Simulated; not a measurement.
Mg+, configuration [Ne] 3s0.5 3p0.5 (fractional occupations, a model configuration). Method: non-relativistic Kohn-Sham, BLYP, spin-polarised, spherical densities, point nucleus; open shells are filled with parallel spins first; computed with a radial shooting solver on a logarithmic mesh with Libxc functionals.

Normalised radial functions P(r) = r R(r), r in bohr:

r	2s down
0.01006	0.1810
0.01289	0.2239
0.01665	0.2760
0.02134	0.3334
0.02735	0.3957
0.03533	0.4606
0.04527	0.5165
0.05848	0.5544
0.07494	0.5555
0.09603	0.5011
0.124	0.3656
0.159	0.1437
0.2053	-0.1748
0.2631	-0.5374
0.3372	-0.8894
0.4356	-1.1528
0.5582	-1.2359
0.721	-1.1200
0.9239	-0.8598
1.184	-0.5490
1.529	-0.2760
1.96	-0.1091
2.532	-0.0297
3.244	-0.0055
4.157	-0.0006
5.37	0.0000
6.882	0.0000
8.89	0.0000
11.39	0.0000

2s down: eigenvalue -89.137 eV, 1 radial node at r = 0.180 bohr, <r> = 0.699 bohr, 90 % of the charge inside 1.11 bohr.

Time and hardware: the run behind this took 0.07 s of wall time on one thread (processor not recorded).
